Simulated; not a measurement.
Isoelectronic series with 57 electrons, each ion in its NIST ground configuration. Calculated with a radial shooting solver on a logarithmic mesh with Libxc functionals: scalar-relativistic Kohn-Sham, BLYP, spin-polarised, spherical densities, point nucleus; open shells are filled with parallel spins first (spin-orbit coupling, left out, can overturn this in heavy ions). Total energies (hartree) and mean radii <r> (bohr):

| ion | configuration | E (hartree) | 4d down | 4d up | 4p down |
|---|---|---|---|---|---|
| La | [Xe] 5d1 6s2 | -8494.0213 | 0.7678 | 0.7679 | 0.6932 |
| Nd3+ | [Xe] 4f3 | -9623.3827 | 0.7037 | 0.7032 | 0.6417 |
| Eu6+ | [Kr] 4d10 4f5 5s2 5p4 | -10836.1793 | 0.6463 | 0.6461 | 0.5963 |
| Dy9+ | [Kr] 4d10 4f8 5s2 5p1 | -12135.3483 | 0.6024 | 0.6016 | 0.5590 |
| Tm12+ | [Kr] 4d10 4f9 5s2 | -13523.6605 | 0.5575 | 0.5564 | 0.5226 |
| Hf15+ | [Kr] 4d10 4f11 | -15000.7731 | 0.5209 | 0.5204 | 0.4916 |
| Re18+ | [Kr] 4d10 4f11 | -16571.8681 | 0.4837 | 0.4832 | 0.4608 |
| Pt21+ | [Kr] 4d10 4f11 | -18237.3113 | 0.4513 | 0.4508 | 0.4332 |
| Tl24+ | [Kr] 4d10 4f11 | -19999.9804 | 0.4228 | 0.4223 | 0.4083 |
| Po27+ | [Kr] 4d10 4f11 | -21863.1522 | 0.3976 | 0.3971 | 0.3858 |

Run times: 10 timed runs behind this took 0.23 to 0.29 s of wall time each (median 0.26 s), on one thread (processor not recorded).
